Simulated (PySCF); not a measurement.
A PySCF script (with the pyscf-properties extension) for the NMR shieldings of `C1=COC=C1P(C#C)CC`, C$_{8}$H$_{9}$OP, on a GFN2-xTB geometry:

```python
import basis_set_exchange as bse
import numpy as np
from pyscf import gto, dft
from pyscf.prop import nmr

atoms = """
C    -1.518683    2.659613    0.301879
C    -1.044217    1.661366   -0.172459
P    -0.493732    0.230927   -1.055067
C    -1.176759   -1.053286    0.127470
C    -2.692252   -1.146155    0.026380
C     1.216620    0.206749   -0.437961
C     2.182455   -0.806091   -0.706597
C     3.327000   -0.402969   -0.098371
O     3.149911    0.780444    0.513804
C     1.875875    1.145247    0.303347
H    -1.902324    3.523058    0.763346
H    -0.871777   -0.798970    1.146599
H    -0.720290   -2.011437   -0.137815
H    -3.074601   -1.897937    0.714510
H    -2.994003   -1.417226   -0.983466
H    -3.147481   -0.188650    0.272678
H     2.029787   -1.702594   -1.272485
H     4.298847   -0.850494   -0.029363
H     1.545823    2.077657    0.716110
"""
names = dict.fromkeys(["C", "P", "O", "H"], "pcSseg-1")
basis = {el: gto.basis.parse(bse.get_basis(n, elements=[el], fmt="nwchem")) for el, n in names.items()}
mol = gto.M(atom=atoms, basis=basis, charge=0, verbose=0)
mf = dft.RKS(mol, xc="PBE0")
mf.grids.level = 2
mf.grids.alignment = dft.numint.BLKSIZE   # the property module wants whole blocks of grid points
mf.conv_tol = 1e-9
mf.kernel()

calc = nmr.RKS(mf)   # GIAO
C = mf.mo_coeff
Co = C[:, mf.mo_occ > 0]
resp = mf.gen_response(singlet=True, hermi=2)
def vind(x):   # induced exchange potential for any number of trial vectors
    d = np.einsum("pi,xij,qj->xpq", C, 2 * x.reshape(-1, C.shape[1], Co.shape[1]), Co, optimize=True)
    return np.einsum("xpq,pi,qj->xij", resp(d - d.transpose(0, 2, 1)), C, Co, optimize=True).ravel()
mo1, _ = nmr.rhf.solve_mo1(calc, with_cphf=vind)
sigma = calc.kernel(mo1)
for i, s in enumerate(sigma):   # ppm
    print("%2d %-2s %9.2f" % (i, mol.atom_pure_symbol(i), np.trace(s) / 3))
```

Problem. What does it print?

Solution. 
```
 0 C      83.85
 1 C      97.92
 2 P     400.42
 3 C     151.90
 4 C     173.96
 5 C      59.75
 6 C      68.10
 7 C      37.81
 8 O      28.32
 9 C      37.61
10 H      29.15
11 H      29.65
12 H      29.88
13 H      30.26
14 H      30.52
15 H      30.18
16 H      25.14
17 H      24.14
18 H      23.91
```

These numbers come from an equivalent density-fitted implementation of the same equations, which agrees with the script to about 0.01 ppm for H and up to a few tenths of a ppm for heavy atoms, so last digits may differ.

Size and cost of the density-fitted run: 222 basis functions, 48 s wall time on 1 thread of an Arm Neoverse V1, shared host; peak memory 1.1 GiB.
